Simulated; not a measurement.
Reactions of C4H10S, SMILES `CC(C)(C)S`.

Gas-phase electronic energies from the program, PBE0-D4/def2-TZVP geometries. CCSD(T)/CBS adds triple-zeta CCSD(T) − MP2 to the extrapolated MP2 energy (def2 sets, frozen cores). This one scheme is used for every species. Functionals use def2-TZVPP. Elements past krypton have def2 core potentials. For Br, Ga, Sn outer-core shells are correlated without core-valence functions, which leaves a few kJ/mol of doubt a bond. Scalar relativity is left out up to krypton. One conformer a species, not always the lowest. Close contacts that the SMILES don't draw, and that count in the energies: S···B 2.15 Å in `CBCS`.

| reaction | ωB97X-V (eV) | B2PLYP (eV) | CCSD(T)/CBS(def2) (eV) |
| --- | --- | --- | --- |
| `CC(C)(C)S` + HBr → `CC(C)(C)Br` + H₂S | -0.07 | -0.11 | -0.10 |
| `CC(C)(C)S` + `[CH3][Ga]([NH2])[OH]` → `C[O][Ga]([CH3])[NH2]` + `CC(C)S` | 0.65 | 0.64 | 0.74 |
| `CC(C)(C)S` + `N[SiH](N)S` → `CN[SiH](N)S` + `CC(C)S` | 0.46 | 0.45 | 0.53 |
| `CC(C)(C)S` + `C[S][Sn][SH]` → `C[S][Sn][S]C` + `CC(C)S` | 0.47 | 0.43 | 0.48 |
| `CC(C)(C)S` + `CBCS` → `CBCSC` + `CC(C)S` | 0.22 | 0.22 | 0.30 |
| `CC(C)(C)S` + `O[Si]O` → `CC(C)(C)O[Si]O` + H₂S | 0.20 | 0.24 | 0.28 |

Largest T1 diagnostic: 0.016, for `C[S][Sn][SH]`.

Wall-clock times of runs on species here: PBE0-D4/def2-TZVP vibrational analysis (12 runs), 2.9 s to 5.1 min each. They ran on 2 to 4 threads of various AMD EPYC, Arm Neoverse and Intel Xeon processors (where recorded), plus one NVIDIA H100 GPU for 3 of the runs. Some shared hosts and GPUs; development build.
